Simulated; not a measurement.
Reactions of BClFH5OSi2 (`B[Si](F)(Cl)O[SiH3]`).

Isolated molecules relaxed with PBE0-D4/def2-TZVP; ΔE leaves out vibrations. CBS: MP2 limit from def2 TZ/QZ plus the TZ coupled-cluster correction, frozen cores. This one scheme is used for every species. DFT in def2-TZVPP. B3LYP here is the variant with VWN-RPA as its local correlation; programs differ in this. For Ge, Se outer-core shells are correlated without core-valence functions, which leaves a few kJ/mol of doubt a bond. Scalar relativity is left out up to krypton. One conformer a species, not always the lowest. Close contacts that the SMILES don't draw, and that count in the energies: O···B 1.68 Å in `BCO`.

| reaction | CCSD(T)/CBS(def2) (kcal/mol) |
| --- | --- |
| `B[Si](F)(Cl)O[SiH3]` + `CC[SeH]` → `B[Se]CC` + `F[SiH](Cl)O[SiH3]` | -30.5 |
| `B[Si](F)(Cl)O[SiH3]` + `[CH3][AlH][CH3]` → `B[CH2][AlH][CH3]` + `F[SiH](Cl)O[SiH3]` | -16.6 |
| `B[Si](F)(Cl)O[SiH3]` + `NC(O)(F)F` → `OC(F)(F)N[SiH3]` + `B[Si](O)(F)Cl` | 13.4 |
| `B[Si](F)(Cl)O[SiH3]` + H₂ → `F[SiH](Cl)O[SiH3]` + BH₃ | -9.1 |
| `B[Si](F)(Cl)O[SiH3]` + `[OH][Ge][F]` → `[F][Ge][O][SiH3]` + `B[Si](O)(F)Cl` | 1.6 |
| `B[Si](F)(Cl)O[SiH3]` + `CCF` → `BC(C)F` + `F[SiH](Cl)O[SiH3]` | ? |
| `B[Si](F)(Cl)O[SiH3]` + `OBCCO` → `O[Si](F)(Cl)O[SiH3]` + `BCCBO` | -51.1 |
| `B[Si](F)(Cl)O[SiH3]` + `CNCF` → `CN([SiH3])CF` + `B[Si](O)(F)Cl` | 15.0 |
| `B[Si](F)(Cl)O[SiH3]` + `CC(Cl)Cl` → `CC([SiH3])(Cl)Cl` + `B[Si](O)(F)Cl` | ? |
| `B[Si](F)(Cl)O[SiH3]` + `OCO` → `BCO` + `O[Si](F)(Cl)O[SiH3]` | ? |

Q: Fill in the missing values. (Estimate.)

A: The calculation gave: `B[Si](F)(Cl)O[SiH3]` + `CCF` → `BC(C)F` + `F[SiH](Cl)O[SiH3]`: -4.1 kcal/mol; `B[Si](F)(Cl)O[SiH3]` + `CC(Cl)Cl` → `CC([SiH3])(Cl)Cl` + `B[Si](O)(F)Cl`: +27.4 kcal/mol; `B[Si](F)(Cl)O[SiH3]` + `OCO` → `BCO` + `O[Si](F)(Cl)O[SiH3]`: -43.1 kcal/mol.

Largest T1 diagnostic: 0.015, for `[OH][Ge][F]`.

Wall times of runs on species here (2 to 13 atoms): PBE0-D4/def2-TZVPP single point (24 runs), 0.05 to 5.5 s each on 2 to 4 threads, plus one NVIDIA H100 GPU for one of the runs; CCSD(T)/def2-TZVPP single point (24 runs), 0.1 s to 5.9 min each on 2 to 4 threads, plus one NVIDIA H100 GPU for one of the runs. They ran on various AMD EPYC, Arm Neoverse and Intel Xeon processors (where recorded). Some hosts and some GPUs were shared with other jobs. The program was a development build.
